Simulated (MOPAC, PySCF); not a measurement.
[Cd(N(CH3)2)2], neutral singlet in the gas phase. 

Cartesian coordinates (Å):
```xyz
19

Cd     0.0851    -0.1066    -0.0744
N     -1.3252    -1.3413     0.6634
C     -1.2948    -1.7659     2.0524
C     -2.0187    -2.2867    -0.1933
H     -2.3300    -1.8937     2.4425
H     -0.7723    -2.7393     2.2146
H     -0.7972    -1.0106     2.6863
H     -1.5511    -3.3004    -0.2176
H     -3.0667    -2.4300     0.1547
H     -2.0665    -1.9165    -1.2329
N      1.4053     1.3067    -0.6379
C      0.9513     2.6052    -1.1056
C      2.7115     0.9508    -1.1629
H      1.6731     3.3995    -0.8089
H      0.8442     2.6722    -2.2151
H     -0.0249     2.8673    -0.6600
H      2.7451     0.8782    -2.2767
H      3.4683     1.7145    -0.8729
H      3.0507    -0.0180    -0.7552
```
Charge 0, multiplicity 1.

All levels are single points at this geometry (TPSS-D3(BJ)/def2-SVP); Pople sets use spherical d functions. Orbital energies aren't observables, and empty levels follow the basis.

| level | HOMO (eV) | LUMO (eV) | gap (eV) | dipole (D) | vertical IE, Delta-SCF (eV) |
|---|---|---|---|---|---|
| B3LYP-D3(BJ)/def2-TZVP in PySCF | -5.37 | -0.97 | 4.40 | 0.46 | – |
| PBE-D3(BJ)/def2-TZVP in PySCF | -4.36 | -1.53 | 2.83 | 0.37 | – |
| TPSSh-D3(BJ)/def2-TZVP in PySCF | -4.87 | -1.01 | 3.86 | 0.44 | – |
| B3LYP/6-311+G** (LANL2DZ on Cd) in PySCF | -5.25 | -1.17 | 4.09 | 0.58 | – |
| B3LYP/LANL2DZ in PySCF | -4.88 | -0.71 | 4.17 | 0.77 | – |
| BP86/6-31G* (LANL2DZ on Cd) in PySCF | -4.08 | -1.44 | 2.64 | 0.38 | – |
| M06-2X/6-31G* (LANL2DZ on Cd) in PySCF | -6.53 | 0.18 | 6.71 | 0.58 | – |
| PBE/6-31G* (LANL2DZ on Cd) in PySCF | -3.96 | -1.34 | 2.62 | 0.40 | 6.42 |
| SVWN5/6-31G* (LANL2DZ on Cd) in PySCF | -4.10 | -1.57 | 2.53 | 0.39 | – |
| HF/6-31G* (LANL2DZ on Cd) in PySCF | -8.46 | 2.08 | 10.54 | 0.71 | – |
| PM3 in MOPAC | -7.88 | 0.60 | 8.48 | 1.34 | – |
| PM6 in MOPAC | -6.98 | 0.92 | 7.90 | 1.40 | – |
| PM7 in MOPAC | -7.73 | 0.00 | 7.73 | 1.40 | – |
